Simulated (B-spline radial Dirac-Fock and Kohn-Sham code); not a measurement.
## Kohn-Sham estimates against Dirac-Fock for the levels of Np⁶⁺

System: neptunium as Np⁶⁺ in the configuration [Rn] 5f1.

The density-functional columns are spherical, spin-unpolarised Dirac-Kohn-Sham results without Breit or QED terms: −ε is minus the orbital energy of the initial state and ΔSCF the difference of two total energies. The reference in the last column comes from Dirac-Fock energy differences between relaxed states, corrected for Breit and QED terms. All numbers are from an atomic code on a B-spline grid, in eV; a selection of levels is shown. The Kohn-Sham columns are given as differences from the reference. For the 1s level of heavy atoms much of the gap between ΔSCF and the reference is the Breit and QED part, -764.5 eV here; for other levels the error of the functional can be larger.

```
level  PBE −ε − DF  PBE ΔSCF − DF  LDA −ε − DF  LDA ΔSCF − DF  Dirac-Fock
   1s        +60.5         +850.9        -26.0         +761.1    118750.4
   2s       -174.8          -20.8       -189.0          -34.6     22520.7
2p1/2       -106.6          +95.2       -113.7          +88.2     21688.2
2p3/2       -154.2           +1.8       -157.2           -0.9     17697.5
   3s       -117.0          -67.9       -120.8          -71.5      5837.3
3p1/2        -94.0          -40.7        -95.7          -42.3      5461.3
3p3/2        -97.0          -51.1        -97.5          -51.5      4531.2
3d3/2        -72.7          -17.7        -72.5          -17.4      3941.1
3d5/2        -75.8          -23.3        -75.5          -22.9      3756.0
   4s        -71.7          -47.9        -73.5          -49.7      1596.9
4p1/2        -61.8          -37.9        -62.7          -38.7      1426.4
4p3/2        -60.4          -38.6        -61.3          -39.4      1180.2
4d3/2        -46.1          -24.0        -46.2          -24.1       908.4
4d5/2        -45.9          -24.3        -46.0          -24.4       863.3
4f5/2        -24.8           -2.5        -24.4           -2.0       503.8
4f7/2        -25.2           -3.1        -24.7           -2.7       492.3
   5s        -29.9          -16.6        -29.7          -16.3       430.1
5p1/2        -23.9          -10.9        -23.4          -10.4       360.8
5p3/2        -24.1          -12.1        -24.1          -12.1       301.8
5d3/2        -12.0           -0.8        -11.7           -0.6       196.0
5d5/2        -11.9           -1.0        -11.8           -0.8       187.0
   5f         -6.6           +2.3         -6.3           +2.6       80.29
   6s        -10.4           -2.6        -10.0           -2.2       127.6
6p1/2         -6.0           +1.3         -5.7           +1.6       103.0
6p3/2         -5.6           +1.1         -5.4           +1.3       90.18
```

Values without a named source are computed, but for edge energies of neutral atoms, which are taken from tables.
